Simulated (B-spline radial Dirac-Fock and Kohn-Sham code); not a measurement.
Cm³⁺: non-radiative channels of the 4d3/2 vacancy

System: Cm³⁺, [Rn] 5f7.

Method: independent-particle radiative and Coulomb Auger rates from relativistic LDA hole-state orbitals, with Dirac-Fock energies. Computed with an atomic code on a B-spline grid. Kinetic energies are configuration averages from the vacuum level; the two-hole energies are estimated from single-hole states.

| transition | kinetic energy (eV) | width (meV) | share (%) |
| --- | --- | --- | --- |
| N4-N5O7 | 1.08 | 32.2 | 0.6 |
| N4-N6O2 | 61.47 | 739 | 12.8 |
| N4-N7O2 | 75.19 | 111 | 1.9 |
| N4-N6O3 | 135.7 | 862 | 14.9 |
| N4-N7O3 | 149.8 | 55.9 | 1.0 |
| N4-N6O4 | 250.2 | 854 | 14.8 |
| N4-N6O5 | 261.3 | 892 | 15.4 |
| N4-N7O4 | 263.8 | 906 | 15.7 |
| N4-N7O5 | 275.5 | 37.9 | 0.7 |
| N4-N6P1 | 330.9 | 163 | 2.8 |
| N4-O1O4 | 350.9 | 79.7 | 1.4 |
| N4-N6P2 | 356.6 | 125 | 2.2 |
| N4-N6P3 | 370.5 | 130 | 2.2 |
| N4-N6O6 | 382.2 | 40.4 | 0.7 |
| N4-N6O7 | 383.5 | 36.3 | 0.6 |
| N4-O2O4 | 428.1 | 57.4 | 1.0 |
| N4-O3O4 | 498.7 | 118 | 2.0 |
| N4-O4O4 | 612.0 | 77.5 | 1.3 |
| N4-O4O5 | 622.7 | 151 | 2.6 |
| N4-O4P3 | 729.6 | 18.8 | 0.3 |
| N4-O4O6 | 742.7 | 40.2 | 0.7 |
| N4-O4O7 | 743.4 | 55.8 | 1.0 |

Coster-Kronig rates are the weakest part of this model and often come out 1.5 to 2.5 times too large. The listed channels hold 97 % of the non-radiative rate. Summed by principal shells, of 5.79 eV in all: NNO 79.2 %, NOO 12.1 %, NNP 7.7 %, NOP 1.0 %.
